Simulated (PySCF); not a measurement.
**$^{19}$F chemical shifts**

Calculated, not measured (PySCF 2.14.0 with density-fitted response routines): PBE0/pcSseg-1 with gauge-including orbitals, geometry from GFN2-xTB. A single conformation, non-relativistic Hamiltonian, one averaged value for each set of equivalent atoms, no solvent model.

Shieldings were converted by a linear fit to measured shifts: $^{19}$F (scatter 6.0 ppm rms, 7.0 ppm with the 5 outliers that the fit left out vs CFCl3, solution or neat liquid, with a term for F on sp3 carbon). A few per cent of atoms miss by over 2 rms, more outside the fitted compound classes.

(1) Give the $^{19}$F shifts of `C[Si@@H]1C=CO[C@H]1C(F)F`, `Fc1ccc(O[SiH3])cc1F`.

(2) Match the shifts 12.8, -74.7, -180.3, -190.8 ppm to `CC[C@@H]1CC[C@H](F)CO1`, `C[C@@H](F)C[C@]1(C)CCO1`, `CC(C)C[C@H](C)C(=O)F`, `COCC[P@](C)(=O)C(F)(F)F`.

Results:

(1) 
```tsv
compound	environment	δ (ppm)
[CH3:1][Si@@H:2]1[CH:3]=[CH:4][O:5][C@H:6]1[CH:7]([F:8])[F:9]	F9: fluorine of a CF2 group	-118.4
[CH3:1][Si@@H:2]1[CH:3]=[CH:4][O:5][C@H:6]1[CH:7]([F:8])[F:9]	F8: fluorine of a CF2 group	-124.5
[F:1][c:2]1[cH:3][cH:4][c:5]([O:6][SiH3:7])[cH:8][c:9]1[F:10]	F10: aryl fluorine	-137.0
[F:1][c:2]1[cH:3][cH:4][c:5]([O:6][SiH3:7])[cH:8][c:9]1[F:10]	F1: aryl fluorine	-148.6
```

(2) 12.8: CC(C)C[C@H](C)C(=O)F (fluorine bonded to C); -74.7: COCC[P@](C)(=O)C(F)(F)F (fluorine of a CF3 group); -180.3: C[C@@H](F)C[C@]1(C)CCO1 (fluorine on an sp3 carbon); -190.8: CC[C@@H]1CC[C@H](F)CO1 (fluorine on an sp3 carbon).

Time and hardware: 6 timed runs behind this (PBE0/pcSseg-1 NMR shielding; inputs of 16 to 22 atoms) took 37 s to 2 min of wall time each (median 75 s), on one thread of various AMD EPYC and Arm Neoverse processors (where recorded). Some hosts were shared, so the times are rough.
